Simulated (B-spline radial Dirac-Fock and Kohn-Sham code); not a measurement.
Calculated with a radial finite-basis atomic code, using Dirac-Fock energy differences between relaxed states, corrected for Breit and QED terms. Free atoms and ions in their tabulated ground configurations, energies from the vacuum level.

Question: Order these levels by binding energy, lowest first.
A. Co³⁺ 2p1/2
B. Cm⁺ 4d3/2
C. Ac⁵⁺ 4p1/2
D. Mn²⁺ 2p3/2
E. Sn⁵⁺ 3d3/2
F. Os³⁺ 4p1/2

Answer: E (569.6 eV), F (597.6 eV), D (673.6 eV), A (852.6 eV), B (941.8 eV), C (1180.3 eV).

Question: Order these levels by binding energy, lowest first.
A. Rn⁴⁺ 3d3/2
B. Cf⁶⁺ 3d3/2
C. No²⁺ 3p1/2
D. Th⁺ 3s
E. Rf⁺ 3d5/2
F. Ac⁴⁺ 3d3/2

Answer: A (3067.6 eV), F (3416.4 eV), B (4585.4 eV), E (5030.2 eV), D (5208.6 eV), C (7258.6 eV).

Question: Order these levels by binding energy, lowest first.
A. Md⁶⁺ 4d3/2
B. Fm⁶⁺ 4d5/2
C. Kr⁷⁺ 2p1/2
D. Ge 2s
E. Rb⁷⁺ 2p3/2
F. Cs 3p1/2

Answer: F (1075.9 eV), B (1106.0 eV), A (1212.3 eV), D (1426.3 eV), C (1853.9 eV), E (1929.6 eV).

Question: Order these levels by binding energy, lowest first.
A. Mt⁴⁺ 4s
B. Po 3d5/2
C. Dy⁴⁺ 3s
D. Cl⁺ 1s
E. Dy⁷⁺ 3d3/2
F. Hs²⁺ 4p1/2

Answer: E (1442.5 eV), C (2114.3 eV), F (2425.2 eV), B (2688.3 eV), A (2783.3 eV), D (2846.1 eV).
